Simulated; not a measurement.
Species: Cn I. Configuration: [Rn] 5f14 6d10 7s2 (a chosen configuration; the ground configuration is not known). All-electron calculation, Dirac Kohn-Sham, PBE, spin-unpolarised, spherical densities, finite nucleus; Fermi nuclear charge, rms radius 6.07 fm (estimated from 0.836 A^(1/3) + 0.57 fm). Program: a radial shooting solver on a logarithmic mesh with Libxc functionals.

X-ray form factor f0, the Fourier transform of the density (f0(0) = 112):

sin(theta)/lambda (1/angstrom),f0 (electrons)
0.05,110.595
0.1,106.836
0.15,101.722
0.2,96.169
0.25,90.728
0.3,85.632
0.4,76.632
0.5,69.031
0.6,62.556
0.8,52.267
1,44.703
1.25,37.879
1.5,32.805
2,25.021

Timing: the run behind this took 0.22 s on one thread (processor not recorded).
